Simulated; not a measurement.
Geometry optimisation, UHF/STO-3G.

input.yaml

```yaml
crystal:
  periodic: [false, false, false]
  atoms:
    - { symbol: O, position_ang: [-1.096, 1.7181, 0.6521] }
    - { symbol: C, position_ang: [-0.5388, 0.8525, 1.1979] }
    - { symbol: C, position_ang: [0.3787, -0.1019, 0.51] }
    - { symbol: F, position_ang: [0.5227, -1.268, 1.2257] }
    - { symbol: Si, position_ang: [0.0466, -0.5053, -1.2595] }
    - { symbol: H, position_ang: [-0.5913, 0.7643, 2.2948] }
    - { symbol: H, position_ang: [1.4387, 0.333, 0.6219] }
    - { symbol: H, position_ang: [-1.2732, -1.0697, -1.4201] }
    - { symbol: H, position_ang: [0.1711, 0.7149, -2.0755] }
    - { symbol: H, position_ang: [1.0246, -1.4889, -1.7443] }
magnetization:
  spin_polarized: true
basis:
  gaussian: { orbitals: STO-3G }
hamiltonian:
  xc: hf
relax:
  f_tol: 0.02
  max_steps: 40
```

Command:

```bash
$ dft run input.yaml --threads 1 --pin off --max-ram 2048MiB --backend cpu --events-out ev --progress --plain --runs-dir out
```

Where does it end, and by what steps?

The run converged. The force dipped under the threshold on the way, but the program's further checks kept it going. Limits of this set-up: minimal basis. After 10 steps the energy has fallen by 0.798 eV; O1 moved furthest, 0.34 Å.

| step | energy less start (eV) | largest force component (eV/Å) | accepted |
| --- | --- | --- | --- |
| 0 | 0.0000 | 5.792 | yes |
| 1 | -0.6436 | 2.531 | yes |
| 2 | -0.6779 | 2.179 | yes |
| 3 | -0.6335 | 1.484 | no |
| 4 | -0.7871 | 0.366 | yes |
| 5 | -0.7927 | 0.123 | yes |
| 6 | -0.7960 | 0.062 | yes |
| 7 | -0.7972 | 0.037 | yes |
| 8 | -0.7976 | 0.032 | yes |
| 9 | -0.7978 | 0.011 | yes |
| 10 | -0.7979 | 0.015 | yes |

```xyz
10
Properties=species:S:1:pos:R:3
O -1.352 1.532 0.519
C -0.516 0.832 1.201
C 0.474 -0.161 0.545
F 0.501 -1.335 1.301
Si 0.062 -0.475 -1.280
H -0.480 0.914 2.296
H 1.474 0.296 0.609
H -1.282 -0.920 -1.409
H 0.254 0.736 -2.001
H 0.947 -1.470 -1.779
```

Time of the run: 25 s on 1 thread of Arm Neoverse N1, with other jobs on the host, peak memory 0.13 GiB.
